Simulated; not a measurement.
Task: Charge is removed step by step from the 3d (averaged over the sub-levels emptied) level of Br, starting from [Ar] 3d10 4s2 4p5. Code: a radial shooting solver on a logarithmic mesh with Libxc functionals. Model: Dirac Kohn-Sham, PBE, spin-unpolarised, spherical densities, point nucleus; open shells are shared between the two j in proportion to 2j + 1. At the starting occupation the eigenvalue is -66.686 eV. Estimate the energy to remove one whole electron from this level, the eigenvalue at the end, and how far E(n) bends from a straight line.

Result: Delta-SCF 78.429 eV; final eigenvalue -90.728 eV; the deviation from the straight line is -3.008 eV at 0.5 electron removed, the largest on the grid computed. Slater's transition state (half an electron removed) gives 78.290 eV. Integrating minus the eigenvalue over the occupation (Janak's theorem) gives 78.429 eV. The mean slope of the eigenvalue, de/dn, is 24.0 eV per electron.

Cost: 11 timed runs behind this needed 0.11 to 0.13 s of wall time each (median 0.11 s), on one thread (processor not recorded).
